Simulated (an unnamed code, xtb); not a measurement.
System: BiCl2, net charge 0, doublet state. It need not be the lowest isomer of its formula. SMILES: [Bi]([Cl])[Cl]

Atoms: Bi1, Cl2, Cl3. Bonds: Bi1-Cl2, Bi1-Cl3.

Optimised bond lengths (Å) and angles (degrees) at several levels: GFN2-xTB with xtb; HF/def2-TZVP with the unnamed code; r2SCAN/def2-TZVP with the unnamed code; B3LYP-D3(BJ)/def2-TZVP with the unnamed code; PBE0/def2-TZVP with the unnamed code; wB97X-V/def2-TZVP with the unnamed code; MP2/def2-TZVP with the unnamed code.

```
coordinate   GFN2-xTB  HF/def2-TZVP  r2SCAN/def2-TZVP  B3LYP-D3(BJ)/def2-TZVP  PBE0/def2-TZVP  wB97X-V/def2-TZVP  MP2/def2-TZVP
-----------  --------  ------------  ----------------  ----------------------  --------------  -----------------  -------------
Bi1-Cl2         2.488         2.438                 …                   2.457           2.430              2.420          2.437
Cl2-Bi1-Cl3      94.6          98.5                 …                    99.5            99.3               98.4           98.5
```

**Question.** What belongs in the gaps?

**Answer.** 
- Bi1-Cl2, r2SCAN/def2-TZVP: 2.439
- Cl2-Bi1-Cl3, r2SCAN/def2-TZVP: 99.1
